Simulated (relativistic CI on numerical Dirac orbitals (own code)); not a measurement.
# Bk56+: sensitivity of the levels to the model

Base calculation: Dirac-Coulomb-Breit CI, KLI orbitals optimised for each configuration, model QED, unscaled Slater integrals.

Configuration list (outside the closed core [Ar] 3d10): 4s2.4p6.4d5, 4s2.4p6.4d4.4f, 4s2.4p5.4d6, 4s2.4p5.4d5.4f, 4s.4p6.4d6, 4s.4p6.4d5.4f, 4s2.4p6.4d4.5s, 4s2.4p6.4d3.4f.5s, 4s2.4p6.4d4.5p, 4s2.4p6.4d4.5d, 4s2.4p5.4d5.5s, 4p6.4d6.4f, 4s2.4p6.4d4.5f, 4s2.4p6.4d3.5s.5p, 4s.4p6.4d4.4f.5s, 4s2.4p6.4d4.5g, 4s2.4p6.4d4.6s, 4p6.4d7, 4p5.4d8, 4p5.4d7.4f, 4s2.4p6.4d3.5s2, 4s2.4p6.4d2.4f.5s2, 4s2.4p5.4d3.4f.5s2, 4s.4p6.4d3.4f.5s2. Double excitations out of closed p, d and f shells are left out; levels of such configurations are missing from the list, as are those of other unlisted configurations, and high levels can miss mixing partners. These lack a partner that the ground configuration has and come out too high: 4s2.4p5.4d5.5s.

Variants: (1) QED terms removed; (2) only the first 3 configurations. Shifts of the energy above 4s2.4p6.4d5 2D_5/2, in cm⁻¹, for the lowest level and the first level of each name with at least 55 % of one term (blank where a level changes its place among those of its configuration and J or its character, or is not in the variant):

```
              Level     Base   Δ(1)   Δ(2)
 4s2.4p6.4d5 2D_5/2        0      0      0
 4s2.4p6.4d5 2D_3/2   767287  -1307  -3985
 4s2.4p6.4d5 4G_9/2  1183710  -2564  +5226
4s2.4p6.4d5 2I_13/2  1200786  -2570  +7884
 4s2.4p6.4d5 4D_1/2  1207963  -2564  +2633
 4s2.4p6.4d5 2G_7/2  1259230  -2559  +4938
 4s2.4p6.4d5 4F_5/2  1272198  -2567  -1292
 4s2.4p6.4d5 2P_3/2  1417539  -2552  +1482
```

At this charge energies of transitions that change n are usually good to better than 1 %, and those within a shell (Δn = 0) to a few per cent.

Ionisation energy from the two ground configurations alone: base 3469.68 eV. The NIST ASD value (theoretical) is 3469 eV.

LS names give the leading component of a level, which can be under half, so a name can repeat, a term be missing and a line seem to break the LS rules.

Time and hardware: 3 timed runs behind this took 0.86 to 24 s of wall time each, on one thread of Arm Neoverse N1. The hosts were shared with other jobs.
